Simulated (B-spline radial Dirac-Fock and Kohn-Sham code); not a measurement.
## Dipole and non-dipole photoemission parameters of Hs 5d5/2

System: the Hs atom in the configuration [Rn] 5f14 6d6 7s2 (predicted ground configuration); threshold 219.3 eV (orbital energy of the model). The computed values come from an atomic code on a B-spline grid: Dirac-Hartree-Slater photoionisation with a Latter tail; cross sections with all multipoles, angular parameters from the dipole term and its interference with E2.

For linearly polarised light dσ/dΩ = σ/(4π) [1 + β P₂(cos θ) + (δ + γ cos²θ) sin θ cos φ], with θ from the polarisation vector and φ the angle between the beam and the projection of the electron momentum on the plane normal to the polarisation.

```
hν (eV)  σ (kb)       β       γ      δ
    315     219   0.480  -0.921  0.197
    471     171  -0.664  -0.038  0.010
   1000     131   0.740   0.297  0.048
   1030     127   0.774   0.301  0.044
 1486.9       ?       ?       ?      ?
   2000    53.0   1.274   0.074  0.000
 2984.4    25.9   1.399  -0.041  0.006
   3430    19.6   1.421  -0.037  0.011
   3730    16.5   1.430  -0.021  0.015
   4140    13.3   1.437   0.013  0.020
   4450    11.3   1.439   0.046  0.024
   5160    8.12   1.438   0.137  0.033
   5180    8.05   1.438   0.140  0.033
 5414.7    7.27   1.436   0.174  0.036
   6000    5.70   1.428   0.263  0.044
   8100    2.69   1.387   0.595  0.071
   8820    2.15   1.371   0.706  0.080
  11200    1.12   1.317   1.050  0.112
  11300    1.09   1.314   1.064  0.113
  11400    1.07   1.312   1.077  0.114
  11600    1.02   1.308   1.104  0.117
  11900   0.946   1.301   1.144  0.121
  13700   0.631   1.261   1.372  0.145
  14000   0.592   1.255   1.408  0.149
```

Problem. Give the values at Al Kα (taken as 1486.9 eV).

Solution. σ = 82.5 kb, β = 1.108, γ = 0.218, δ = 0.010.
